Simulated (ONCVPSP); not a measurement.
neptunium (Np) ONCV: all-electron and pseudo phase curves

Np, optimised norm-conserving Vanderbilt (ONCV), made with ONCVPSP 4.0.1 (revPBE, scalar-relativistic). Core [Xe] 4f14 5d10, reference 5f4 6s2 6p6 (charge +3). Waves: 6s: rc 1.70 bohr, ncon 4, nbas 7, qcut 4.2 1/bohr, 2 projectors, debl 2.1 Ha; 6p: rc 3.05 bohr, ncon 4, nbas 7, qcut 5 1/bohr, 3 projectors, debl 2.8 Ha; d scattering state at 0.03 Ha: rc 3.30 bohr, ncon 4, nbas 8, qcut 2.4 1/bohr, 2 projectors, debl 0.7 Ha; 5f: rc 1.45 bohr, ncon 4, nbas 8, qcut 10.1 1/bohr, 1 projector. Local part: polynomial inside 1.10 bohr (lpopt 5, dvloc0 -1 Ha). Core correction: polynomial model core, fcfact 0.45.

In the s channel the program set the typed energies aside and used -2.679, 0.250 Ha. In the p channel the program set the typed energies aside and used -1.713, 0.050, 2.850 Ha. In the d channel the program set the typed energies aside and used -0.825, 0.250 Ha.

The phase is arctan(r·R′/R) of the radial function R(r), unwrapped; energies in Ha, scanned from -4 to 5 Ha. A pole is an energy at which the radial function vanishes at the test radius. The pseudo phase is shifted by a multiple of π to meet the all-electron one at the reference energy, and phase errors are pseudo minus all-electron; the curves can meet again beyond the range given. Levels narrower than the energy grid can be missing from the lists of poles.

For each channel, where are the poles, and over which energies does the pseudopotential scatter like the atom?

```json
{"channel": "s", "radius (bohr)": "1.73", "reference energy (Ha)": "-2.68", "poles, all-electron": "-1.11", "poles, pseudo": "-1.11", "unbroken range about the reference energy with phases within 0.05 rad": "below 3.1", "phase error 1 Ha above the reference energy (rad)": "-0.000"}
{"channel": "p", "radius (bohr)": "3.09", "reference energy (Ha)": "-1.71", "poles, all-electron": "-1.63, 1.09", "poles, pseudo": "-1.63, -1.15, 1.09", "unbroken range about the reference energy with phases within 0.05 rad": "below -1.2", "phase error 1 Ha above the reference energy (rad)": "-3.141"}
{"channel": "d", "radius (bohr)": "3.34", "reference energy (Ha)": "-0.83", "poles, all-electron": "-0.59, 1.74", "poles, pseudo": "-2.71, -0.59, 1.80", "unbroken range about the reference energy with phases within 0.05 rad": "-2.7 to 2.6", "phase error 1 Ha above the reference energy (rad)": "+0.000"}
{"channel": "f", "radius (bohr)": "1.47", "reference energy (Ha)": "-0.99", "poles, all-electron": "0.50", "poles, pseudo": "0.40, 2.25", "unbroken range about the reference energy with phases within 0.05 rad": "below 1.3", "phase error 1 Ha above the reference energy (rad)": "-0.010"}
```

Note: ghosts flagged at negative energy: s at -277.0 eV, d at -73.5 eV, p at -31.5 eV; GHOST(+) flagged for f at 59.5 eV. A true bound ghost makes a file unfit for plane-wave use.

Phases in the s channel:

```
E (Ha)  all-electron  pseudo
 -3.98         0.492   0.491
 -3.50        -0.337  -0.338
 -3.02        -1.002  -1.002
 -2.54        -1.286  -1.286
 -2.06        -1.427  -1.427
 -1.58        -1.512  -1.512
 -1.10        -1.572  -1.572
 -0.62        -1.621  -1.621
 -0.14        -1.666  -1.666
  0.34        -1.711  -1.711
  0.82        -1.763  -1.763
  1.30        -1.829  -1.829
  1.78        -1.923  -1.924
  2.26        -2.081  -2.086
  2.74        -2.399  -2.418
  3.22        -3.071  -3.130
  3.70        -3.810  -3.868
  4.18        -4.179  -4.218
  4.66        -4.354  -4.385
```

The phases are scanned on a grid, which can step over a narrow ghost, so a range of agreement may be shorter than given.

Timing: the ONCVPSP run behind this took 9.5 s of wall time on one thread (processor not recorded).
